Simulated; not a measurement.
Two structures of CH4GaNaSi

Structure a: a singlet given by its coordinates. Structure b: a singlet given by its coordinates. Both are isolated molecules in the gas phase, relaxed with PBE0-D3(BJ)/def2-SVP.

a (Å):

```yaml
atoms:
  - { symbol: C, position_ang: [-1.3460, 1.3057, -0.6478] }
  - { symbol: Ga, position_ang: [2.8277, 1.4083, -0.3445] }
  - { symbol: Na, position_ang: [2.0800, -0.8009, -2.3675] }
  - { symbol: Si, position_ang: [0.5482, 1.1304, -0.8260] }
  - { symbol: H, position_ang: [-1.5972, 1.7778, 0.3148] }
  - { symbol: H, position_ang: [-1.7389, 1.9412, -1.4559] }
  - { symbol: H, position_ang: [-1.8503, 0.3288, -0.6996] }
  - { symbol: H, position_ang: [1.0061, 0.1768, 0.3358] }
```

Close contacts (Å): C1–Si4 1.91, Ga2–Na3 3.09, Ga2–Si4 2.35, Na3–Si4 2.91, C1–H5 1.10, C1–H6 1.10, C1–H7 1.10, Si4–H8 1.57.

b (Å):

```xyz
8

C    -0.4947    1.0195    0.2906
Ga    1.4125    1.2244    1.0375
Na   -1.1396    1.6889   -3.7286
Si    0.1291    0.7142   -1.4795
H     0.5383   -0.7463   -1.4949
H    -1.0975    1.9375    0.3932
H    -1.0611    0.1697    0.7043
H     1.5569    1.3265   -1.3782
```

Close contacts (Å): C1–Ga2 2.06, C1–Si4 1.90, Ga2–Si4 2.87, Na3–Si4 2.76, C1–H6 1.10, C1–H7 1.10, Si4–H5 1.52, Si4–H8 1.56.

Estimate which is lower in electronic energy at CCSD(T)/def2-SVP + ΔMP2/def2-TZVPP, and by roughly how much.

The CCSD(T)/def2-SVP + ΔMP2/def2-TZVPP calculation puts structure a lower, by 23.1 kJ/mol.

How the difference moves with the method:

```json
{"level": "PBE0-D3(BJ)/def2-SVP", "geometry": "PBE0-D3(BJ)/def2-SVP", "E(b) − E(a) (kJ/mol)": "+28.7", "departure from the last row (kJ/mol)": "+5.6", "job, with rough time for the two": "optimisation, 40 s"}
{"level": "HF/def2-SVP", "geometry": "PBE0-D3(BJ)/def2-SVP", "E(b) − E(a) (kJ/mol)": "−0.3", "departure from the last row (kJ/mol)": "−23.4", "job, with rough time for the two": "part of the CCSD(T) run"}
{"level": "MP2/def2-SVP", "geometry": "PBE0-D3(BJ)/def2-SVP", "E(b) − E(a) (kJ/mol)": "+26.1", "departure from the last row (kJ/mol)": "+3.0", "job, with rough time for the two": "part of the CCSD(T) run"}
{"level": "CCSD(T)/def2-SVP", "geometry": "PBE0-D3(BJ)/def2-SVP", "E(b) − E(a) (kJ/mol)": "+29.0", "departure from the last row (kJ/mol)": "+5.9", "job, with rough time for the two": "single point"}
{"level": "CCSD(T)/def2-SVP + ΔMP2/def2-TZVPP", "geometry": "PBE0-D3(BJ)/def2-SVP", "E(b) − E(a) (kJ/mol)": "+23.1", "departure from the last row (kJ/mol)": "", "job, with rough time for the two": "single point, 25 s"}
```

HF/def2-SVP finds them nearly level. The largest departure from CCSD(T)/def2-SVP + ΔMP2/def2-TZVPP is that of HF/def2-SVP, 23.4 kJ/mol. Levels run at GFN2-xTB geometries aren't shown. The last row adds to CCSD(T) the change of the MP2 difference between the two basis sets, here −5.9 kJ/mol.

With harmonic frequencies from PBE0-D3(BJ)/def2-SVP (ideal gas, rigid rotor, one conformer each, 298.15 K, 1 atm): on the last row, ΔE + ΔZPE = +14.3 kJ/mol. A mode under 50 cm⁻¹ makes harmonic enthalpies and free energies unreliable, so none is given.

The correlated steps freeze 16 core orbitals; the filled d shell of Ga is correlated; the last core shell of Na is correlated, in a basis made for valence electrons. Programs: an electronic-structure code; the last row on 2 threads of Arm Neoverse V2 on a shared host.
